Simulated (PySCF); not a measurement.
A survey of 19F NMR shifts

- GIAO PBE0/pcSseg-1 shieldings
- geometry: GFN2-xTB
- program: PySCF
- averaged over atoms made equivalent by symmetry, fast rotation or ring inversion, gas phase, one conformer, non-relativistic Hamiltonian

Shieldings were converted by a linear fit to measured shifts: 19F: δ = 146.13 − 0.903σ +14.6 on sp3 carbon (rms 6.0 ppm, 223 shifts, 7.0 ppm with the 5 outliers that the fit left out vs CFCl3, solution or neat liquid). Occasional misses reach two or three times the rms, and more in compound classes unlike the fitted ones.

(1) Give the 19F shifts of `Fc1ccccc1`, `C#C[C@@H]1C/C1=C/F`.

(2) Match the shifts -72.0, -111.2, -140.4 ppm to `Fc1ccccc1`, `C=C1C=C/C1=C/F`, `Cc1coc(F)p1`.

Results:

(1) 
```csv
compound,environment,δ (ppm)
Fc1ccccc1,aryl fluorine,-111.2
C#C[C@@H]1C/C1=C/F,vinylic fluorine,-118.1
```

(2) -72.0: Cc1coc(F)p1 (aryl fluorine); -111.2: Fc1ccccc1 (aryl fluorine); -140.4: C=C1C=C/C1=C/F (vinylic fluorine).

Timing: 5 timed runs behind this (PBE0/pcSseg-1 NMR shielding; inputs of 11 to 12 atoms) took 12 to 31 s of wall time each (median 14 s), on one thread of Arm Neoverse V1 or Intel Xeon Platinum 8488C (where recorded). Some hosts were shared with other jobs.
